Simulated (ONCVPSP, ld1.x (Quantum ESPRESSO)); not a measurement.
# Hardness and transferability of assorted potentials

Generated with ld1.x 7.5 (TM, RRKJ, ultrasoft, PAW), atompaw 4.2 or ONCVPSP 4.0.1. The cutoff is in Ry: for ld1.x and atompaw files where the sum of valence levels is converged to 10 mRy in a Bessel basis, for ONCV files where the hardest occupied wave has 1 mHa per electron of residual kinetic energy. The error is the largest all-electron minus pseudo excitation energy over each file’s own four to seven test configurations (ionisations up to +4, promotions, holes and added fractions of an electron), all of which were solved. The labels leave out finer settings (local radius, basis sizes, second energies), which also bear on the numbers. Spin-polarised tests are not counted. The rows are a selection from randomly drawn settings: files with unsolved tests, undetermined cutoffs or missed reference levels are left out.

A true bound ghost makes a file unfit for plane-wave use even where its test errors are small: the radial tests pick states by their node count and pass the ghost by.

```csv
element,potential,cutoff (Ry),largest error (meV),bound ghosts
Ar,"ONCV, PBE, scalar-relativistic, rc 1.05/1.00 (sp), local p, core correction yes, reference 3s2 3p6, qcut 5.8/8.8, projectors 2/0",63,+70,none
Sn,"TM, revPBE, scalar-relativistic, rc 1.60/2.20/1.95 (spd), local s, core correction yes, reference 5s2 5p2",35,-341,d
Hg,"ONCV, PBE, scalar-relativistic, rc 1.50/1.65/1.55 (spd), local smoothed, core correction no, reference 5s2 5p6 5d10 6s1 6p1, qcut 9.1/10.6/5.4, projectors 2/2/3",145,-9.1,d
Fr,"ONCV, PBE, scalar-relativistic, rc 2.95/2.25/3.10 (spd), local smoothed, core correction no, reference 6s2 6p6 7s1, qcut 3.4/3.9/2.7, projectors 2/2/2",18,-237,none
```

Q: Fill in the row for Ir: ONCV, PBE, scalar-relativistic, rc 1.25/1.25/1.95/1.65 (spdf), local smoothed, core correction yes, reference 5s2 5p6 5d7 6s2, qcut 7.4/5.4/6.7/7.4, projectors 2/1/3/2.

A: cutoff 243 Ry, largest error -9.8 meV, bound ghosts: f.

Q: Fill in the row for Hg: ONCV, PBEsol, scalar-relativistic, rc 1.45/1.44/2.25 (spd), local smoothed, core correction no, reference 5s2 5p6 5d10 6s1.5, qcut 10.6/7.1/7.2, projectors 2/1/2.

A: cutoff 71 Ry, largest error -14 meV, bound ghosts: none.

Time and hardware: 6 timed runs behind this needed 2.4 to 7.2 s of wall time each (median 4.7 s), on one thread (processor not recorded).
